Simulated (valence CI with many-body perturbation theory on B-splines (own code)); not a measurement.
Sensitivity of CI+MBPT for Sg³⁴⁺

Computed by relativistic CI+MBPT: four valence electrons over a frozen Dirac-Fock core [Xe] 4f14, radial functions for each j: 6 s, 6 p, 5 d, 5 f, 1 g, with the one-electron correlation potential Σ1, the two-electron term Σ2, the three-electron term Σ3, Breit, model QED; selected CI, second order for the rest, scaled by the run's own slope (own B-spline code, finite nucleus).

No measured spectrum was set against this ion. As an estimate, large intervals hold to a few tenths of a per cent, small ones and those within an open d or f shell to about a per cent. Only levels of the ground parity were solved; by the run's estimate the other parity begins above the list, which can be wrong where configurations are misplaced.

The reference run has the lowest level (5d3/2^4) J=0 and an ionisation energy of 1143.69 eV. Its largest variational space holds 8207 state functions.

Levels are named by their leading jj configuration (3d3/2^4 stands for four electrons in 3d with j = 3/2), which in mixed levels can hold well under half, so a name can repeat and another be missing. Letters in brackets count levels of one name in rising energy.

Changed runs:
A. shift of the energy in Σ1 (hartree) 0 → -24.067
B. factor on the speed of light 1 → 10; QED terms on → off; shift of the energy in Σ1 (hartree) 0 → -24.067
C. highest l in the core sums 6 → 7
D. logarithmic knot step 0.27 → 1.1 (bad on purpose)

Excitation energies of the reference run in cm⁻¹, and shifts in cm⁻¹:

```csv
Level,Reference,A,C,D
(5d3/2^3 5d5/2) J=1,203970,+7419,+3.2,+4468
(5d3/2^3 5d5/2) J=4,235222,+7401,-16,+4492
(5d3/2^3 5d5/2) J=2,240937,+7535,+2.2,+4576
(5d3/2^3 5d5/2) J=3,248160,+7475,+0.8,+4558
(5d3/2^2 5d5/2^2) J=2 [a],429085,+14645,-6.6,+8873
(5d3/2^2 5d5/2^2) J=0 [a],429751,+14766,-12,+8966
(5d3/2^2 5d5/2^2) J=4 [a],438770,+14804,-18,+8972
(5d3/2^2 5d5/2^2) J=3 [a],441034,+14806,-3.7,+8975
(5d3/2^2 5d5/2^2) J=5,452561,+14764,-25,+8962
(5d3/2^2 5d5/2^2) J=1,461980,+14823,-7.0,+9027
(5d3/2^2 5d5/2^2) J=6,461983,+14768,-38,+8981
(5d3/2^2 5d5/2^2) J=3 [b],469184,+14702,-13,+8964
Ionisation energy (eV),1143.69,-2.58,-0.019,+1.75
```

Run B ends with another lowest level, (5d3/2^2 5d5/2^2) J=0, and an ionisation energy of 1128.00 eV.

Timing: 5 timed runs behind this needed 32 to 61 s of wall time each (median 54 s), on one thread of Arm Neoverse V1. The hosts were shared with other jobs, which can slow a run.
